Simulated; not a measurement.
Species: Pa. Configuration: [Rn] 5f2 6d1 7s2.

Calculated with a radial shooting solver on a logarithmic mesh with Libxc functionals: Dirac Kohn-Sham, LDA (Slater exchange, Perdew-Wang correlation), spin-unpolarised, spherical densities, point nucleus; open shells fill j = l - 1/2 first.

Energy parts (hartree):
| part | energy |
|---|---|
| total | -27288.2582 |
| kinetic | 33281.6560 |
| electron-nucleus | -70319.9052 |
| Hartree | 10205.2365 |
| exchange-correlation | -455.2455 |

Orbitals (lengths in bohr, moments of r in powers of bohr):
orbital,occ.,eigenvalue (hartree),<r^4>,<1/r>,small-component weight
1s1/2,2,-4142.005,2.075e-07,120.6,1.24e-01
2s1/2,2,-770.3513,0.00002833,30.39,2.92e-02
2p1/2,2,-742.5906,0.00001627,30.28,2.93e-02
2p3/2,4,-609.4170,0.00003019,22.50,2.49e-02
3s1/2,2,-193.6626,0.001010,11.06,1.00e-02
3p1/2,2,-181.0559,0.0008583,10.96,9.96e-03
3p3/2,4,-150.4653,0.001347,8.898,8.66e-03
3d3/2,4,-130.4130,0.0008553,8.804,8.55e-03
3d5/2,6,-124.1694,0.0009738,8.385,8.22e-03
4s1/2,2,-48.91634,0.02067,4.738,3.62e-03
4p1/2,2,-43.26423,0.02112,4.625,3.52e-03
4p3/2,4,-35.32482,0.03194,3.913,3.01e-03
4d3/2,4,-26.29577,0.03379,3.734,2.80e-03
4d5/2,6,-24.83182,0.03792,3.586,2.68e-03
4f5/2,6,-12.96443,0.04153,3.315,2.34e-03
4f7/2,8,-12.58702,0.04393,3.260,2.29e-03
5s1/2,2,-10.76533,0.3809,2.095,1.15e-03
5p1/2,2,-8.58974,0.4621,1.981,1.06e-03
5p3/2,4,-6.73041,0.7080,1.718,8.84e-04
5d3/2,4,-3.55490,1.241,1.492,6.93e-04
5d5/2,6,-3.28143,1.412,1.437,6.56e-04
5f5/2,2,-0.09288,31.34,0.8583,2.58e-04
5f7/2,0,-0.06749,41.76,0.8290,2.43e-04
6s1/2,2,-1.66817,9.381,0.8806,2.77e-04
6p1/2,2,-1.04633,15.68,0.7762,2.20e-04
6p3/2,4,-0.74438,27.38,0.6655,1.68e-04
6d3/2,1,-0.09890,303.5,0.4023,6.03e-05
6d5/2,0,-0.08209,401.3,0.3769,5.27e-05
7s1/2,2,-0.15653,569.7,0.3046,3.54e-05

The highest occupied level is 5f5/2 at -2.527 eV. Summed over all electrons, <r^2> = 105.8 bohr^2, which gives a Langevin (diamagnetic) susceptibility term of -83.8 x 10^-6 cm^3/mol.

The run behind this took 0.29 s of wall time on one thread (processor not recorded).
